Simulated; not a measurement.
An input meant for the cluster Cu2H3 (charge 0, doublet; with a point charge).

```yaml
crystal:
  periodic: [false, false, false]
  atoms:
    - {symbol: Cu, position_ang: [-0.332587, 0.035666, 1.153301]}
    - {symbol: Cu, position_ang: [0.473744, -0.412455, -1.023447]}
    - {symbol: H, position_ang: [-1.050191, 1.215327, 1.753581]}
    - {symbol: H, position_ang: [0.452624, 0.380129, -2.303391]}
    - {symbol: H, position_ang: [0.456410, -1.218666, 0.419947]}
basis:
  gaussian: {orbitals: cc-pVDZ, point_charges: [{charge: 0.50, position_ang: [4.190, 0.982, -0.994]}]}
magnetization: {spin_polarized: true, initial_magnetization: 1}
hamiltonian: {xc: {name: HF}}
correlation: {active_space: {window: {electrons: 40, orbitals: 30}}}
```

```sh
$ dft run in.yaml --threads 4 --pin off --events-out ev --progress --plain --max-ram 3916MiB
```

(1) Predict how the program answers.

Answers

(1) The program refused the input.
```
Error: invalid value for `correlation.active_space`: it starts from restricted Hartree–Fock orbitals; set hamiltonian.xc: hf without magnetization.spin_polarized
```

Timing: the run behind this (5 atoms in its input) lasted 0.05 s of wall time on 4 threads of Arm Neoverse V2. The host was shared, and the program was a development build.
